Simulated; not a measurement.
A set of 12 reactions (ligand exchange), with CCSD(T)/CBS values in kJ/mol:

```csv
reaction,ΔE
`C[Se][InH2]` + CH₃OH → `C[O][InH2]` + `C[SeH]`,79.7
`C[CH]([SiH3])[AlH][AlH2]` + `N[SiH](O)Cl` → `N[SiH](Cl)O[SiH3]` + `C[CH2][AlH][AlH2]`,-94.4
`[F][Ti]([F])([F])[Br]` + H₂Se → `[F][Ti]([F])([F])[SeH]` + HBr,49.1
`[BH2][Ga]([OH])[F]` + `O[SiH3]` → `[OH][Ga]([F])[O][SiH3]` + BH₃,-55.9
`B/N=C(/O)[SiH3]` + `N=C(O)F` → `N=C(F)O[SiH3]` + `BN=CO`,-73.2
`O[Si](O)(O)[TeH]` + `O[SiH2]F` → `O[Si](O)(O)O[SiH2]F` + H₂Te,-79.4
`B/N=C(/O)[SiH3]` + `[NH2][AlH][SeH]` → `[SiH3][NH][AlH][SeH]` + `BN=CO`,-63.3
`[NH2][AlH][BH]F` + `C=N` → `C=[N][AlH][NH2]` + `BF`,-107.5
`[BH2][AlH][OH]` + `BO` → `B[O][AlH][OH]` + BH₃,-167.1
`F[CH]([GeH3])CCl` + `N[SiH](F)F` → `F[SiH](F)[NH][GeH3]` + `FCCCl`,-40.3
`O=[C]([SiH3])[SnH3]` + `[NH2][Al]([NH2])[F]` → `[NH2][Al]([F])[NH][SiH3]` + `O=[CH][SnH3]`,-69.7
`C[CH](C)[Ga]([CH3])[Cl]` + NH₃ → `[CH3][Ga]([NH2])[Cl]` + `CCC`,-64.4
```

Program: an electronic-structure code. Geometries: PBE0-D4/def2-TZVP. ΔE: electronic, gas phase. CBS: MP2 limit from def2 TZ/QZ plus the TZ coupled-cluster correction, frozen cores. This one scheme is used for every species. Double bonds are as drawn, so ΔE can hold a change between cis and trans. Functionals use def2-TZVPP. B3LYP here is the variant with VWN-RPA as its local correlation; programs differ in this. Elements past krypton have def2 core potentials. For Br, Ga, Ge, In, Se, Sn, Te, Ti outer-core shells are correlated without core-valence functions, which leaves a few kJ/mol of doubt a bond. Scalar relativity is left out up to krypton. One conformer a species, not always the lowest.

Give the mean, mean absolute and largest difference (level minus CCSD(T)/CBS, kJ/mol) for: PBE-D4, r2SCAN-D4, B3LYP-D4, ωB97X-V, ωB97M-V, B2PLYP, B3LYP, MP2/def2-TZVPP, CCSD(T)/def2-TZVPP, HF/def2-QZVPP, MP2/def2-QZVPP, SCS-MP2/def2-QZVPP, MP2/CBS(def2), CCSD/CBS(def2). (An estimate is asked.)

The program gave:
| level | mean | mean absolute | largest |
| --- | --- | --- | --- |
| PBE-D4 | 10.8 | 11.3 | 19.8 |
| r2SCAN-D4 | 0.8 | 2.8 | -5.5 |
| B3LYP-D4 | -1.1 | 2.8 | -6.4 |
| ωB97X-V | -0.8 | 2.4 | -5.7 |
| ωB97M-V | -0.3 | 1.8 | -3.6 |
| B2PLYP | -3.9 | 4.3 | -9.3 |
| B3LYP | -1.7 | 4.4 | -11.6 |
| MP2/def2-TZVPP | -4.0 | 4.8 | -15.4 |
| CCSD(T)/def2-TZVPP | -2.3 | 2.7 | -9.2 |
| HF/def2-QZVPP | -17.1 | 19.9 | -32.8 |
| MP2/def2-QZVPP | -3.1 | 4.6 | -13.5 |
| SCS-MP2/def2-QZVPP | -6.1 | 6.4 | -14.4 |
| MP2/CBS(def2) | -1.7 | 4.5 | -13.6 |
| CCSD/CBS(def2) | -2.0 | 2.5 | -4.9 |

The largest T1 diagnostic in the set is 0.023, for `[F][Ti]([F])([F])[SeH]` (customary mark 0.02).

CCSD(T)/CBS is a level of theory with its own doubt, and the functionals carry their triple-zeta basis error, so these figures describe this set and don't rank the functionals.

Wall-clock times of runs on species here (2 to 16 atoms): PBE-D4/def2-TZVPP single point (45 runs), 0.3 to 14 s each on 2 to 4 threads, plus one NVIDIA H100 GPU for 3 of the runs; wB97X-V/def2-TZVPP single point (45 runs), 0.75 to 29 s each on 2 to 4 threads, plus one NVIDIA H100 GPU for 3 of the runs; wB97M-V/def2-TZVPP single point (45 runs), 0.95 to 40 s each on 2 to 4 threads, plus one NVIDIA H100 GPU for 3 of the runs; PBE0-D4/def2-TZVP vibrational analysis (36 runs), 1.5 s to 7.5 min each on 2 to 4 threads, plus one NVIDIA H100 GPU for 2 of the runs. They ran on various AMD EPYC, Arm Neoverse and Intel Xeon processors (where recorded). Some hosts and some GPUs were shared, and the program was a development build.
